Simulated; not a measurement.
Reactions of F$_{2}$H$_{3}$NOSi, SMILES `N[Si](O)(F)F`.

Computed with an electronic-structure code on PBE0-D4/def2-TZVP structures; ΔE is electronic, products minus reactants. CCSD(T)/CBS adds triple-zeta CCSD(T) − MP2 to the extrapolated MP2 energy (def2 sets, frozen cores). This one scheme is used for every species. DFT in def2-TZVPP. One conformer a species, not always the lowest.

| reaction | CCSD(T)/CBS(def2) (kJ/mol) |
| --- | --- |
| `N[Si](O)(F)F` + CH₃OH → `CO[Si](O)(F)F` + NH₃ | -44 |
| `N[Si](O)(F)F` + H–F → `N[Si](F)(F)F` + H₂O | ? |
| `N[Si](O)(F)F` → `N[Si]F` + `OF` | 838 |
| `N[Si](O)(F)F` + HCl → `N[Si](O)(F)Cl` + H–F | 52 |
| `N[Si](O)(F)F` + H₂O → `N[Si](O)(O)F` + H–F | 40 |
| `N[Si](O)(F)F` + H–F → `O[Si](F)(F)F` + NH₃ | ? |
| `N[Si](O)(F)F` + H₂ → `O[SiH](F)F` + NH₃ | 51 |
| `N[Si](O)(F)F` + CH₃NH₂ → `CN[Si](N)(F)F` + H₂O | 34 |

(1) Fill in the missing values. (Estimate.)

Largest T1 diagnostic: 0.014, for `N[Si]F`.

Results:

(1) The calculation gave: `N[Si](O)(F)F` + H–F → `N[Si](F)(F)F` + H₂O: -37.2 kJ/mol; `N[Si](O)(F)F` + H–F → `O[Si](F)(F)F` + NH₃: -75.9 kJ/mol.

Wall times of runs on species here: PBE0-D4/def2-TZVP vibrational analysis (16 runs), 0.15 s to 2.8 min each. They ran on 2 to 4 threads of various AMD EPYC, Arm Neoverse and Intel Xeon processors (where recorded). Some shared hosts; development build.
